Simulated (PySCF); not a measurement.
Species: C₃H₆BNO₂.
Atom-mapped SMILES: `[CH3:1][O:2][B:3]([C:4]#[N:5])[O:6][CH3:7]` (hydrogens: H8, H9, H10 on C1; H11, H12, H13 on C7)

Torsions of this conformer, `[CH3:1][O:2][B:3]([C:4]#[N:5])[O:6][CH3:7]`: C1–O2–B3–C4 2°, O2–B3–O6–C7 180°.

The closed-shell ground state was solved at several levels (PySCF, density fitting, gas phase, non-relativistic). One conformer (not necessarily the lowest) at the PBE0-D3(BJ)/def2-SVP geometry, without solvent, vibrations or thermal averaging.

```tsv
level	basis functions	HOMO (eV)	LUMO (eV)	gap (eV)	dipole (D)
PBE0/6-31G	75	-8.47	-0.87	7.60	0.80
HF/pcSseg-1	149	-12.58	2.73	15.31	1.15
PBE0/cc-pVDZ	128	-8.54	-0.78	7.76	1.49
PBE0/6-311+G(2d,p)	225	-8.77	-1.17	7.60	1.61
PBE0/6-31G*	110	-8.50	-0.71	7.79	1.47
PBE0/aug-cc-pVDZ	215	-8.74	-1.14	7.60	1.66
PBE0/pcSseg-0	75	-8.58	-0.97	7.61	0.80
KT2/pcSseg-1	149	-7.31	-1.99	5.32	1.47
PBE0/STO-3G	41	-5.57	2.51	8.08	1.72
CAM-B3LYP/pcSseg-1	149	-10.12	0.14	10.26	1.32
```

(1) Estimate the row for PBE0/def2-TZVP, a basis of 253 functions; the other rows only guide the guess.

(2) Over all these levels, which gives the widest orbital gap and which the narrowest?

(3) How much does the basis alone move the frontier levels among the 8 PBE0 rows (the withheld one included)?

(4) How far do the dipole and the HOMO energy spread over the levels?

## Answers

(1) HOMO -8.75 eV, LUMO -1.09 eV, gap 7.66 eV, dipole 1.63 D.

(2) HF/pcSseg-1 (Hartree–Fock, all exact exchange) has the widest, 15.31 eV, and KT2/pcSseg-1 (GGA) the narrowest, 5.32 eV. The two share the basis. From the narrowest to the widest the HOMO moves by -5.27 eV and the LUMO by +4.72 eV.

(3) The HOMO by 3.20 eV and the LUMO by 3.68 eV. By rising basis size (HOMO, LUMO in eV): STO-3G -5.57, 2.51; 6-31G -8.47, -0.87; pcSseg-0 -8.58, -0.97; 6-31G* -8.50, -0.71; cc-pVDZ -8.54, -0.78; aug-cc-pVDZ -8.74, -1.14; 6-311+G(2d,p) -8.77, -1.17; def2-TZVP -8.75, -1.09.

(4) The dipole runs from 0.80 to 1.72 D (mean 1.37 D) and the HOMO from -12.58 to -5.57 eV.

Timing: 11 timed runs behind this (inputs of 13 atoms) took 3.4 to 30 s of wall time each (median 11 s), on one thread of Arm Neoverse V1. Among them: PBE0/STO-3G NMR shielding, 3.4 s; PBE0/pcSseg-0 NMR shielding, 6 s; PBE0/6-31G* NMR shielding, 9.6 s; CAM-B3LYP/pcSseg-1 NMR shielding, 16 s; PBE0/6-311+G(2d,p) NMR shielding, 25 s; PBE0/def2-TZVP NMR shielding, 30 s. This isn't a like-for-like benchmark. The hosts were shared with other jobs.
